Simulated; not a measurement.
A set of 12 reactions (ligand exchange), with CCSD(T)/CBS values in kJ/mol:

```csv
reaction,ΔE
`[F][GaH][ZnH]` + `OC(F)F` → `FC(F)[O][ZnH]` + `[F][GaH2]`,-28.6
`[OH][GeH2][C]1=CN1` + HI → `[OH][GeH2][I]` + `C1=CN1`,-71.8
`C=CB(S)[SiH2]F` + HCl → `C=CB(S)Cl` + `F[SiH3]`,-105.7
`[F][Mg][Cl]` + NH₃ → `[NH2][Mg][Cl]` + H–F,116.6
`B[CH2][GeH2][SeH]` + `N#CO` → `BOC#N` + `[CH3][GeH2][SeH]`,-105.4
`CB[SiH](F)F` + NH₃ → `CBN` + `F[SiH2]F`,-166.2
`F[CH2][AlH][GeH3]` + `O[SiH3]` → `F[CH2][AlH][O][SiH3]` + GeH₄,-136.3
`N#C[SiH2]Cl` + `[NH2][AlH2]` → `[AlH2][NH][SiH2]Cl` + `C#N`,-39.3
`[NH2][Mg][OH]` + H₂S → `[NH2][Mg][SH]` + H₂O,-17.6
`[Cl][GaH][Br]` + `OC(F)[SiH3]` → `FC([SiH3])[O][GaH][Br]` + HCl,49.4
`[OH][In]([OH])[Br]` + H₂S → `[OH][In]([OH])[SH]` + HBr,42.1
`[NH2][InH][Br]` + `O[SiH3]` → `[SiH3][O][InH][Br]` + NH₃,-38.3
```

Isolated molecules relaxed with PBE0-D4/def2-TZVP; ΔE leaves out vibrations. CBS: MP2 limit from def2 TZ/QZ plus the TZ coupled-cluster correction, frozen cores. This one scheme is used for every species. DFT in def2-TZVPP. B3LYP here is the variant with VWN-RPA as its local correlation; programs differ in this. def2 core potentials past Kr. For Br, Ga, Ge, I, In, Mg, Se outer-core shells are correlated without core-valence functions, which leaves a few kJ/mol of doubt a bond. Scalar relativity is left out up to krypton. One conformer a species, not always the lowest. Close contacts that the SMILES don't draw, and that count in the energies: Ga···F 2.17 Å in `FC([SiH3])[O][GaH][Br]`.

**Question.** Give the mean, mean absolute and largest difference (level minus CCSD(T)/CBS, kJ/mol) for: r2SCAN-D4, B3LYP-D4, ωB97X-V, PBE, r2SCAN, PBE0, B3LYP, HF/def2-TZVPP, MP2/def2-TZVPP, SCS-MP2/def2-TZVPP, CCSD/def2-TZVPP, CCSD(T)/def2-TZVPP, MP2/def2-QZVPP, HF/CBS(def2). (Estimate.)

**Answer.** The calculation gave: 
```
             level  mean  mean absolute  largest
         r2SCAN-D4   0.4            1.9      6.0
          B3LYP-D4   0.9            2.8      5.7
           ωB97X-V   0.8            2.5      5.6
               PBE   5.9            7.8     19.1
            r2SCAN   0.6            2.4      6.4
              PBE0   4.5            6.7     17.0
             B3LYP   2.1            6.0     15.0
     HF/def2-TZVPP  -2.4           10.4     23.3
    MP2/def2-TZVPP  -3.2            4.8    -10.5
SCS-MP2/def2-TZVPP  -2.8            5.2    -11.6
   CCSD/def2-TZVPP  -0.5            2.4      7.4
CCSD(T)/def2-TZVPP  -0.9            2.8      9.0
    MP2/def2-QZVPP  -2.8            3.5     -9.8
      HF/CBS(def2)  -2.9           11.6     22.8
```

The largest T1 diagnostic in the set is 0.016, for `[OH][In]([OH])[SH]` (customary mark 0.02).

CCSD(T)/CBS is a level of theory with its own doubt, and the functionals carry their triple-zeta basis error, so these figures describe this set and don't rank the functionals.

Wall-clock times of runs on species here (2 to 12 atoms): PBE0-D4/def2-TZVPP single point (43 runs), 0.15 to 5.5 s each on 2 to 4 threads, plus one NVIDIA H100 GPU for one of the runs; wB97X-V/def2-TZVPP single point (43 runs), 0.4 to 15 s each on 2 to 4 threads, plus one NVIDIA H100 GPU for one of the runs; CCSD(T)/def2-QZVPP single point (16 runs), 0.75 to 77 s each on 2 to 4 threads, plus one NVIDIA H100 GPU for 3 of the runs; PBE0-D4/def2-TZVP vibrational analysis (36 runs), 0.8 s to 3.4 min each on 2 to 4 threads, plus one NVIDIA H100 GPU for one of the runs. They ran on various AMD EPYC and Arm Neoverse processors (where recorded). Some hosts and some GPUs were shared with other jobs. The program was a development build.
